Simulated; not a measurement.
The gradient vanishes at this geometry of CoH2.

```xyz
3

Co    -0.0081    -0.0483    -0.9830
H      0.8902     0.0088     0.4687
H     -0.8820     0.0395     0.5142
```
Charge 0, spin multiplicity 6.

Question: A frequency calculation with PBE/def2-TZVP, unrestricted follows. What does it show?

Answer: Minimum. Modes (cm⁻¹): 467, 1146, 1284. At this level the state lies 78.7 kcal/mol above the end found at multiplicity 2. At this point <S²> = 8.75.
